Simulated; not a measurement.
Reactions of CH6BClGe (`B[CH2][GeH2][Cl]`).

Gas-phase electronic energies from the program, PBE0-D4/def2-TZVP geometries. CCSD(T)/CBS adds triple-zeta CCSD(T) − MP2 to the extrapolated MP2 energy (def2 sets, frozen cores). This one scheme is used for every species. Double bonds are as drawn, so ΔE can hold a change between cis and trans. For Ge outer-core shells are correlated without core-valence functions, which leaves a few kJ/mol of doubt a bond. Scalar relativity is left out up to krypton. One conformer a species, not always the lowest.

```
                                                           reaction  CCSD(T)/CBS(def2) (eV)
  `B[CH2][GeH2][Cl]` + `N=C(F)S` → `B/N=C(/F)S` + `[CH3][GeH2][Cl]`                   -0.97
`B[CH2][GeH2][Cl]` + `CN[SiH3]` → `BN(C)[SiH3]` + `[CH3][GeH2][Cl]`                   -1.36
            `B[CH2][GeH2][Cl]` + `CCN` → `BNCC` + `[CH3][GeH2][Cl]`                   -1.45
    `B[CH2][GeH2][Cl]` + `O[SiH2]F` → `F[SiH2][O][GeH2][Cl]` + `BC`                   -0.38
        `B[CH2][GeH2][Cl]` + `C/N=C/O` → `BCO/C=N/C` + `[Cl][GeH3]`                       ?
```

Question: Fill in the missing values. (Estimate.)

Answer: the program gave: `B[CH2][GeH2][Cl]` + `C/N=C/O` → `BCO/C=N/C` + `[Cl][GeH3]`: +1.06 eV.

Largest T1 diagnostic: 0.015, for `B/N=C(/F)S`.

Wall-clock times of runs on species here (5 to 14 atoms): PBE0-D4/def2-TZVP relaxation (14 runs), 4.6 to 55 s each; PBE0-D4/def2-TZVP vibrational analysis (13 runs), 14 s to 11 min each. They ran on 2 to 4 threads of various Arm Neoverse and Intel Xeon processors (where recorded). Some hosts were shared, and the program was a development build.
